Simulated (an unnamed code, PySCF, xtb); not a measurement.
Reaction R1 → P1, each structure at its B3LYP-D3(BJ)/def2-TZVP stationary point, reached from a drawn start; harmonic modes at that level show minima.
P1, C6H4O2 (SMILES O=C1C=CC=CC1=O) (charge 0, multiplicity 1):
```xyz
12

O      1.5541     2.0960     0.5682
C      0.8294     1.1621     0.3149
C     -0.6368     1.2592     0.3351
C     -1.3961     0.1911     0.0457
C     -0.8229    -1.1049    -0.2995
C      0.5017    -1.3149    -0.3506
C      1.4434    -0.2262    -0.0549
O      2.6436    -0.3674    -0.0881
H     -1.0601     2.2216     0.5915
H     -2.4761     0.2727     0.0633
H     -1.5091    -1.9138    -0.5192
H      0.9289    -2.2756    -0.6065
```
R1, C6H4O2 (SMILES O=C1C=CC(=O)C=C1) (charge 0, multiplicity 1, Z-matrix in Å and degrees):
```
C
C 1 1.3354
H 2 1.0827 1 122.76
H 1 1.0827 2 122.76 3 0.00
C 1 1.4809 4 115.91 2 180.00
O 5 1.2176 1 121.33 4 0.00
C 2 1.4809 3 115.91 1 -180.00
O 7 1.2176 2 121.33 3 0.00
C 7 1.4809 8 121.33 2 -180.00
C 9 1.3354 7 121.33 8 180.00
H 10 1.0827 9 122.76 7 180.00
H 9 1.0827 10 122.76 11 0.00
```

P less R. No zero-point or thermal terms.

Programs: the unnamed code with Gaussian orbitals; PySCF for the D3/D4 terms; xtb for the GFN methods. Each number belongs to the level named beside it.

Task: One of these levels gives 7.03 kcal/mol for the reaction energy. Which one is it?
(A) revPBE-D4/def2-TZVPP
(B) GFN1-xTB
(C) PBE0/def2-TZVPP
(D) HF/cc-pVQZ

Result: A, revPBE-D4/def2-TZVPP. The others give 6.47 (GFN1-xTB), 9.99 (HF/cc-pVQZ), 7.86 (PBE0/def2-TZVPP)
